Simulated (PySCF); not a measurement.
C6H4Cl, SMILES c1[c]cc(Cl)cc1, multiplicity 2. Atoms are numbered in the order given.

```xyz
11

Cl    -0.0648     2.2231     0.0000
C      0.0244     0.4776     0.0000
C      1.2836    -0.1470     0.0000
C      1.2657    -1.5244     0.0000
C      0.1476    -2.3312     0.0000
C     -1.0926    -1.6697     0.0000
C     -1.1567    -0.2733     0.0000
H      2.2001     0.4464     0.0000
H      0.2061    -3.4223     0.0000
H     -2.0186    -2.2512     0.0000
H     -2.1181     0.2413     0.0000
```
Charge 0, spin multiplicity 2.

Coordinates come from a B3LYP-D3(BJ)/def2-SVP optimisation. The isomer is the one that the SMILES or the coordinates give; other isomers of the formula were not compared.

Two levels are set side by side: PBE/pcH-1 (PySCF) and B3LYP/pcH-1 (PySCF). Contact hyperfine couplings, same geometry. Differences are taken from unrounded values.

```
quantity                        B3LYP    PBE  PBE minus B3LYP
------------------------------  -----  -----  ---------------
A(iso) of 35Cl, atom Cl1 (MHz)    2.5    3.0              0.5
A(iso) of 13C, atom C2 (MHz)     72.8   73.5              0.6
A(iso) of 13C, atom C3 (MHz)     16.9   16.2             -0.7
A(iso) of 13C, atom C4 (MHz)    402.6  377.1            -25.6
A(iso) of 13C, atom C5 (MHz)     12.1   11.6             -0.5
A(iso) of 13C, atom C6 (MHz)     55.9   54.9             -1.0
A(iso) of 13C, atom C7 (MHz)     -7.3   -5.7              1.6
A(iso) of 1H, atom H8 (MHz)      57.4   58.9              1.5
A(iso) of 1H, atom H9 (MHz)      51.3   51.3              0.0
A(iso) of 1H, atom H10 (MHz)     19.9   23.0              3.0
A(iso) of 1H, atom H11 (MHz)      3.9    4.0              0.2
```

Rough cost on one machine, each run with all the roots and properties that it gave: B3LYP against PBE within a factor of 2.
